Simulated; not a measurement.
Reactions of `[AlH2][SiH2][GeH3]`.

Program: an electronic-structure code. Geometries: PBE0-D4/def2-TZVP. ΔE: electronic, gas phase. CCSD(T)/CBS is the MP2 limit (def2-TZVPP, def2-QZVPP) plus CCSD(T) − MP2 in def2-TZVPP, frozen cores. This one scheme is used for every species. Double bonds are as drawn, so ΔE can hold a change between cis and trans. Functionals use def2-TZVPP. B3LYP here is the variant with VWN-RPA as its local correlation; programs differ in this. def2 core potentials past Kr. For Ge, Se, Sn outer-core shells are correlated without core-valence functions, which leaves a few kJ/mol of doubt a bond. Scalar relativity is left out up to krypton. One conformer a species, not always the lowest. Close contacts that the SMILES don't draw, and that count in the energies: H···Al 1.96 Å in `[AlH2][SiH2][CH2][SnH3]`; Al···F 2.01 Å in `CB(F)[NH][AlH2]`.

```tsv
reaction	PBE0-D4 (kcal/mol)	B3LYP-D4 (kcal/mol)	ωB97X-V (kcal/mol)	CCSD(T)/CBS(def2) (kcal/mol)
`[AlH2][SiH2][GeH3]` + `F[CH2][SnH3]` → `[AlH2][SiH2][CH2][SnH3]` + `[F][GeH3]`	-36.1	-35.4	-37.0	-39.4
`[AlH2][SiH2][GeH3]` + `[OH][AlH2]` → `[AlH2][O][SiH2][AlH2]` + GeH₄	-12.8	-16.8	-16.5	-15.5
`[AlH2][SiH2][GeH3]` + `C=CN[SiH2]Cl` → `C=C[N]([GeH3])[SiH2]Cl` + `[AlH2][SiH3]`	7.2	4.8	4.2	3.5
`[AlH2][SiH2][GeH3]` + `CN[SiH3]` → `[SiH3][SiH2][GeH3]` + `C[NH][AlH2]`	-12.1	-12.8	-12.2	-12.3
`[AlH2][SiH2][GeH3]` + `C[SeH]` → `C[Se][GeH3]` + `[AlH2][SiH3]`	-6.0	-7.2	-7.2	-7.0
`[AlH2][SiH2][GeH3]` + `[SiH3][GeH2][SiH2][GeH2][GeH3]` → `[GeH3][SiH2][GeH2][SiH2][GeH2][GeH3]` + `[AlH2][SiH3]`	0.1	-0.1	0.0	0.1
`[AlH2][SiH2][GeH3]` + `CO/C=C/F` → `CO[SiH2][AlH2]` + `F/C=[CH]/[GeH3]`	-21.5	-24.9	-25.4	-27.1
`[AlH2][SiH2][GeH3]` + `CB(N)F` → `CB(F)[NH][AlH2]` + `[SiH3][GeH3]`	-15.6	-18.3	-19.3	-20.0
`[AlH2][SiH2][GeH3]` + `CC(C)N` → `CC(C)[NH][AlH2]` + `[SiH3][GeH3]`	-17.7	-21.8	-20.8	-20.8
`[AlH2][SiH2][GeH3]` + `[CH3][GeH2][CH3]` → `[CH3][GeH2][CH2][AlH2]` + `[SiH3][GeH3]`	2.3	2.0	1.2	0.7
```

Largest T1 diagnostic: 0.013, for `[AlH2][SiH2][CH2][SnH3]`.

Wall times of runs on species here (5 to 20 atoms): PBE0-D4/def2-TZVPP single point (27 runs), 0.7 to 9 s each on 2 to 6 threads, plus one NVIDIA H100 GPU for 3 of the runs; PBE0-D4/def2-TZVP vibrational analysis (20 runs), 17 s to 4.3 min each on 2 to 4 threads. They ran on various AMD EPYC, Arm Neoverse and Intel Xeon processors (where recorded). Some hosts and some GPUs were shared with other jobs. The program was a development build.
